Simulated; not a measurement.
Ionisation ladder of radon, from Rn to Rn21+. Each ion is in the ground configuration listed by NIST, and IE = E(next ion) - E(this ion). All-electron calculation, non-relativistic Kohn-Sham, TPSS, spin-polarised, spherical densities, point nucleus; open shells are filled with parallel spins first (spin-orbit coupling, left out, can overturn this in heavy ions); meta-GGA in the generalised Kohn-Sham scheme; relativity is left out, which matters for an element this heavy. Program: a radial shooting solver on a logarithmic mesh with Libxc functionals.

Rn: configuration [Rn]; E (hartree) -21870.1812; IE, Delta-SCF (eV) 11.725; <r> HOMO (bohr) 2.53; IE, NIST (eV) 10.749; kind exp.; error (eV) +0.977
Rn+: configuration [Hg] 6p5; E (hartree) -21869.7503; IE, Delta-SCF (eV) 19.703; <r> HOMO (bohr) 2.41; IE, NIST (eV) 19.0; kind theory; error (eV) +0.713
Rn2+: configuration [Hg] 6p4; E (hartree) -21869.0262; IE, Delta-SCF (eV) 28.063; <r> HOMO (bohr) 2.31; IE, NIST (eV) 29; kind semi-emp.; error (eV) -1.337
Rn3+: configuration [Hg] 6p3; E (hartree) -21867.9950; IE, Delta-SCF (eV) 39.939; <r> HOMO (bohr) 2.21; IE, NIST (eV) 37; kind theory; error (eV) +3.039
Rn4+: configuration [Hg] 6p2; E (hartree) -21866.5272; IE, Delta-SCF (eV) 49.635; <r> HOMO (bohr) 2.15; IE, NIST (eV) 53; kind theory; error (eV) -3.265
Rn5+: configuration [Hg] 6p1; E (hartree) -21864.7032; IE, Delta-SCF (eV) 59.444; <r> HOMO (bohr) 2.08; IE, NIST (eV) 64; kind theory; error (eV) -4.556
Rn6+: configuration [Hg]; E (hartree) -21862.5187; IE, Delta-SCF (eV) 81.804; <r> HOMO (bohr) 1.85; IE, NIST (eV) 88; kind theory; error (eV) -6.196
Rn7+: configuration [Xe] 4f14 5d10 6s1; E (hartree) -21859.5124; IE, Delta-SCF (eV) 94.468; <r> HOMO (bohr) 1.81; IE, NIST (eV) 102; kind theory; error (eV) -7.532
Rn8+: configuration [Xe] 4f14 5d10; E (hartree) -21856.0408; IE, Delta-SCF (eV) 158.91; <r> HOMO (bohr) 1.03; IE, NIST (eV) 154; kind theory; error (eV) +4.9
Rn9+: configuration [Xe] 4f14 5d9; E (hartree) -21850.2008; IE, Delta-SCF (eV) 179.45; <r> HOMO (bohr) 1.01; IE, NIST (eV) 174; kind theory; error (eV) +5.6
Rn10+: configuration [Xe] 4f14 5d8; E (hartree) -21843.6061; IE, Delta-SCF (eV) 200.44; <r> HOMO (bohr) 0.997; IE, NIST (eV) 195; kind theory; error (eV) +5.4
Rn11+: configuration [Xe] 4f14 5d7; E (hartree) -21836.2401; IE, Delta-SCF (eV) 221.83; <r> HOMO (bohr) 0.982; IE, NIST (eV) 218; kind theory; error (eV) +3.8
Rn12+: configuration [Xe] 4f14 5d6; E (hartree) -21828.0880; IE, Delta-SCF (eV) 243.58; <r> HOMO (bohr) 0.968; IE, NIST (eV) 240; kind theory; error (eV) +3.6
Rn13+: configuration [Xe] 4f14 5d5; E (hartree) -21819.1367; IE, Delta-SCF (eV) 272.39; <r> HOMO (bohr) 0.952; IE, NIST (eV) 264; kind theory; error (eV) +8.4
Rn14+: configuration [Xe] 4f14 5d4; E (hartree) -21809.1266; IE, Delta-SCF (eV) 295.58; <r> HOMO (bohr) 0.939; IE, NIST (eV) 293; kind theory; error (eV) +2.6
Rn15+: configuration [Xe] 4f14 5d3; E (hartree) -21798.2641; IE, Delta-SCF (eV) 319.13; <r> HOMO (bohr) 0.927; IE, NIST (eV) 317; kind theory; error (eV) +2.1
Rn16+: configuration [Xe] 4f14 5d2; E (hartree) -21786.5364; IE, Delta-SCF (eV) 342.98; <r> HOMO (bohr) 0.915; IE, NIST (eV) 342; kind theory; error (eV) +1.0
Rn17+: configuration [Xe] 4f14 5d1; E (hartree) -21773.9322; IE, Delta-SCF (eV) 367.10; <r> HOMO (bohr) 0.904; IE, NIST (eV) 367; kind theory; error (eV) +0.1
Rn18+: configuration [Xe] 4f14; E (hartree) -21760.4414; IE, Delta-SCF (eV) 471.16; <r> HOMO (bohr) 0.830; IE, NIST (eV) 488; kind theory; error (eV) -16.8
Rn19+: configuration [Kr] 4d10 4f14 5s2 5p5; E (hartree) -21743.1266; IE, Delta-SCF (eV) 497.23; <r> HOMO (bohr) 0.822; IE, NIST (eV) 520; kind theory; error (eV) -22.8
Rn20+: configuration [Kr] 4d10 4f14 5s2 5p4; E (hartree) -21724.8537; IE, Delta-SCF (eV) 523.05; <r> HOMO (bohr) 0.815; IE, NIST (eV) 550; kind theory; error (eV) -26.9
Rn21+: configuration [Kr] 4d10 4f14 5s2 5p3; E (hartree) -21705.6318; IE, Delta-SCF (eV) 556.98; <r> HOMO (bohr) 0.808; IE, NIST (eV) 580; kind theory; error (eV) -23.0

Reference values: NIST Atomic Spectra Database (exp. = measured, semi-emp. = semi-empirical, theory = theoretical value adopted there). Errors are taken from the NIST values before rounding. The ionisation energy per charge of the ion left behind rises most, in proportion, at Rn8+ ([Xe] 4f14 5d10), from 11.808 to 17.657 eV. Relativity is left out here, which matters for elements this heavy. Open shells are spherical and high-spin; term and fine-structure splittings are not resolved.

Cost: 23 timed runs behind this took 0.26 to 5.8 s of wall time each (median 0.3 s), on one thread (processor not recorded).
